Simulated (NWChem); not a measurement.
Al$_{2}$H$_{2}$O$_{2}$F$_{4}$; SMILES of its parts [OH][Al]([F])[F].[OH][Al]([F])[F]

```xyz
10

Al     0.0000     1.4024     0.0000
Al     0.0000    -1.4024     0.0000
O     -0.1187     0.0000     1.2031
H     -0.5801     0.0000     2.0576
F      1.4329     2.2596     0.0640
F     -1.4329     2.2596    -0.0640
O      0.1187     0.0000    -1.2031
H      0.5801     0.0000    -2.0576
F      1.4329    -2.2596     0.0640
F     -1.4329    -2.2596    -0.0640
```
Atoms are numbered in this order, from 1.

All runs: NWChem. Pople sets run with spherical d functions. Geometry: optimised at PBE-D3(BJ)/def2-SVP.

Q: Taking B3LYP/6-311++G** as the yardstick, which of these has the fewest basis functions while keeping “highest occupied level (eV)” within 0.2 eV of it: B3LYP/6-31+G*; B3LYP/6-311G**; B3LYP/STO-3G; B3LYP/6-31G*; B3LYP/3-21G?

A: B3LYP/6-31+G* (a larger set in the list lies outside the tolerance).
| level | basis functions | highest occupied level (eV) |
|---|---|---|
| B3LYP/STO-3G | 50 | -3.31 |
| B3LYP/3-21G | 84 | -9.59 |
| B3LYP/6-31G* | 124 | -10.16 |
| B3LYP/6-31+G* | 156 | -10.75 |
| B3LYP/6-311G** | 172 | -10.50 |
| B3LYP/6-311++G** | 206 | -10.83 |

The yardstick is one finite set, not the basis-set limit.
